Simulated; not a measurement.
The gradient vanishes at this geometry of AlBH2 (point group C2v).

```xyz
4

Al     0.0000     0.0000    -0.1676
B      0.0000     0.0000     2.1379
H      1.3644     0.0000    -0.9852
H     -1.3644     0.0000    -0.9852
```
Charge 0, spin multiplicity 1.

A frequency calculation with frozen-core CCSD(T)/def2-TZVP, restricted follows. What does it show?

Minimum. Harmonic wavenumbers (cm⁻¹): 281, 412, 463, 782, 1904, 1918. Another start of this set ends 57.8 kcal/mol lower at this level ([BH2][Al]; C2v). The log notes that the restricted HF determinant, a minimum among restricted ones, is lowered by spin polarisation, as is common in HF with low-lying triplets, stretched bonds or diradicals. The multiplicity was held at 1; other spin states were not compared, and one may lie lower.
